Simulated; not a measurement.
Results of a calculation; reference values are marked as such.
Cf+, configuration [Rn] 5f9.5 6d1.5 (fractional occupations, a model configuration). Code: a radial shooting solver on a logarithmic mesh with Libxc functionals. Model: scalar-relativistic Kohn-Sham, BLYP, spin-unpolarised, spherical densities, point nucleus. Some entries of the table are withheld. Estimate them.

orbital,occ.,eigenvalue (eV),<1/r> (bohr^-1)
1s,2,-135855.2,(1)
2s,2,-26041.59,32.76
2p,6,-21076.57,26.21
3s,2,-6710.906,11.98
3p,6,-5354.585,10.17
3d,10,-4300.655,9.355
4s,2,-1776.672,5.244
4p,6,-1335.415,4.520
4d,10,-934.2241,4.080
4f,14,(2),3.741
5s,2,-410.7396,2.414
5p,6,-270.2763,2.056
5d,10,-134.3772,1.724
6s,2,-63.6122,1.024
6p,6,-31.0817,0.7852
5f,9.5,-11.5380,1.150
6d,1.5,-6.4716,0.4247

Answer. 
(1) 1s <1/r> (bohr^-1): 139.0
(2) 4f eigenvalue (eV): -523.3072

Run time: the run behind this needed 0.31 s on one thread (processor not recorded).
